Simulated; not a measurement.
Gas-phase electronic energies from the program, PBE0-D4/def2-TZVP geometries. CBS: MP2 limit from def2 TZ/QZ plus the TZ coupled-cluster correction, frozen cores. Functionals use def2-TZVPP. For Se outer-core shells are correlated without core-valence functions, which leaves a few kJ/mol of doubt a bond. Scalar relativity is left out up to krypton. Each species was taken in one conformer, which may not be the lowest.

Consider the redistribution: `ClBB[SeH]` + `CC[Si](F)(F)F` → `F[Si](F)(F)BCl` + `CCB[SeH]`.

| level | ΔE (kJ/mol) | difference from CCSD(T)/CBS |
| --- | --- | --- |
| PBE-D4 | 25.0 | -2.5 |
| r2SCAN-D4 | 30.8 | 3.3 |
| ωB97M-V | 28.9 | 1.4 |
| B2PLYP | 26.7 | -0.8 |
| PBE | 24.4 | -3.1 |
| HF/def2-TZVPP | 28.8 | 1.3 |
| CCSD/def2-TZVPP | 27.7 | 0.2 |
| MP2/def2-QZVPP | 27.6 | 0.1 |
| SCS-MP2/def2-QZVPP | 26.4 | -1.1 |
| HF/CBS(def2) | 28.7 | 1.2 |
| CCSD(T)/CBS | 27.5 | 0 |

Largest T1 diagnostic among the species: 0.014.

CCSD(T)/CBS has its own doubt, a few kJ/mol and more with outer-core shells, so smaller differences from it don't rank the levels.

Wall-clock times of runs on species here (7 to 11 atoms): PBE-D4/def2-TZVPP single point (4 runs), 1.8 to 3.3 s each; CCSD(T)/def2-TZVPP single point (4 runs), 75 s to 3.4 min each. They ran on 2 to 4 threads of various Arm Neoverse and Intel Xeon processors. The hosts were shared, so the times are rough. The program was a development build.
